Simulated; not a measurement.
A set of 12 reactions (bond dissociation), with CCSD(T)/CBS values in kJ/mol:

```json
{"reaction": "`[CH3][GeH]([OH])[F]` → F• + `[CH3][GeH][OH]`•", "ΔE": "579.1"}
{"reaction": "`OBO` → `[BH]O`• + `[OH]`•", "ΔE": "646.5"}
{"reaction": "`[OH][Mg][Br]` → `[Mg][Br]`• + `[OH]`•", "ΔE": "479.7"}
{"reaction": "`C[Si]Br` → `[CH3]`• + `[Si]Br`•", "ΔE": "319.9"}
{"reaction": "`[BH2][InH][F]` → `[BH2]`• + `[F][InH]`•", "ΔE": "298.7"}
{"reaction": "`C[Si](C)(Cl)C#N` → `[CH3]`• + `C[Si](Cl)C#N`•", "ΔE": "413.0"}
{"reaction": "`O[SiH2]OCF` → `[CH2]F`• + `[O][SiH2]O`•", "ΔE": "458.6"}
{"reaction": "`C[SiH2]BS` → `[BH]S`• + `C[SiH2]`•", "ΔE": "383.0"}
{"reaction": "`C[SiH2][O][GeH3]` → `[O][GeH3]`• + `C[SiH2]`•", "ΔE": "563.6"}
{"reaction": "`[CH3][Al]([CH3])[CH2]Cl` → `[CH2][Al]([CH3])[CH3]`• + Cl•", "ΔE": "353.6"}
{"reaction": "`CCOB(F)F` → `F[B]F`• + `CC[O]`•", "ΔE": "609.2"}
{"reaction": "`C[SiH](Cl)Br` → Br• + `C[SiH]Cl`•", "ΔE": "433.0"}
```

Gas-phase electronic energies from the program, PBE0-D4/def2-TZVP geometries. CBS: MP2 limit from def2 TZ/QZ plus the TZ coupled-cluster correction, frozen cores. Small cases extrapolate CCSD(T) itself. Functionals use def2-TZVPP. B3LYP here is the variant with VWN-RPA as its local correlation; programs differ in this. No spin–orbit coupling; open shells (•) take unrestricted orbitals. Spin–orbit coupling would lower the free atoms: a little for Cl, F; clearly for Br. def2 core potentials past Kr. For Br, Ge, In, Mg outer-core shells are correlated without core-valence functions, so the limit isn't a true one: a few kJ/mol of doubt a bond, and 10 to 20 or more in all where bonds break to atoms. Scalar relativity is left out up to krypton. Each species was taken in one conformer, which may not be the lowest. Close contacts that the SMILES don't draw, and that count in the energies: Cl···Al 2.50 Å in `[CH3][Al]([CH3])[CH2]Cl`.

Q: Give the mean, mean absolute and largest difference (level minus CCSD(T)/CBS, kJ/mol) for: PBE-D4, PBE0-D4, B3LYP-D4, B2PLYP, r2SCAN, PBE0, B3LYP, HF/def2-TZVPP, SCS-MP2/def2-TZVPP, CCSD/def2-TZVPP, HF/def2-QZVPP, SCS-MP2/def2-QZVPP, HF/CBS(def2), MP2/CBS(def2). (An estimate is asked.)

A: Computed: 
| level | mean | mean absolute | largest |
| --- | --- | --- | --- |
| PBE-D4 | -19.9 | 22.2 | -43.7 |
| PBE0-D4 | -22.7 | 22.7 | -47.4 |
| B3LYP-D4 | -27.9 | 27.9 | -40.5 |
| B2PLYP | -21.8 | 21.8 | -30.0 |
| r2SCAN | -32.8 | 32.8 | -46.8 |
| PBE0 | -27.8 | 27.8 | -48.2 |
| B3LYP | -37.2 | 37.2 | -49.0 |
| HF/def2-TZVPP | -139.2 | 139.2 | -175.2 |
| SCS-MP2/def2-TZVPP | -0.6 | 7.8 | -16.8 |
| CCSD/def2-TZVPP | -24.6 | 24.6 | -42.3 |
| HF/def2-QZVPP | -139.0 | 139.0 | -172.2 |
| SCS-MP2/def2-QZVPP | 8.9 | 9.1 | 19.8 |
| HF/CBS(def2) | -138.9 | 138.9 | -171.8 |
| MP2/CBS(def2) | 24.1 | 24.1 | 38.9 |

The largest T1 diagnostic in the set is 0.021, for `[F][InH]`• (customary mark 0.045).

CCSD(T)/CBS is a level of theory with its own doubt, and the functionals carry their triple-zeta basis error, so these figures describe this set and don't rank the functionals.

Wall times of runs on species here (2 to 13 atoms): PBE-D4/def2-TZVPP single point (30 runs), 0.45 to 9 s each on 2 to 4 threads; PBE0-D4/def2-TZVPP single point (30 runs), 0.35 to 12 s each on 2 to 4 threads; PBE0-D4/def2-TZVP relaxation (30 runs), 1.4 s to 2.8 min each on 2 to 4 threads; MP2/def2-QZVPP single point (19 runs), 4.8 to 51 s each on 2 to 4 threads; CCSD(T)/def2-TZVPP single point (30 runs), 1.1 s to 14 min each on 2 to 4 threads, plus one NVIDIA H100 GPU for one of the runs; PBE0-D4/def2-TZVP vibrational analysis (27 runs), 1.7 s to 4.2 min each on 2 to 4 threads. They ran on various AMD EPYC, Arm Neoverse and Intel Xeon processors (where recorded). Some hosts and some GPUs were shared, and the program was a development build.
